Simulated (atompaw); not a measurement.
Pseudopotential generation for ytterbium: PAW (atompaw), LDA (PW92), scalar-relativistic.

atompaw 4.2.0.5 input, output lines left out:

```
Yb 70
LDA-PW scalarrelativistic loggrid 2001 logderivrange -7 5 301
6 6 5 4 0 0
6 0 1
6 1 0
5 2 0
0 0 0
c
c
c
c
v
v
c
c
c
v
v
c
c
v
c
2
2.50 1.90 2.35 1.35
n
n
y
0.25
n
bloechl besselshape
bessel
```

Does the generator finish with these settings?

Yes, a potential is produced.

Estimate the cutoffs (Ry, on a coarse ladder) from which the occupation-weighted sum of valence levels, in a spherical-Bessel basis at the reference potential, stays within 10 and 1 mRy of its value at 400 Ry.

25 Ry and 30 Ry.

What does a ghost test show?

No extra level below or beside the all-electron valence levels (s, p, d, f tested).

Is the overlap operator S = 1 + Σ q|β⟩⟨β| positive definite (Bessel basis up to 400 Ry)?

Barely: its lowest eigenvalue is 0.022 (d channel).

Cost: the atompaw run behind this took 33 s (wall time) on one thread (processor not recorded).
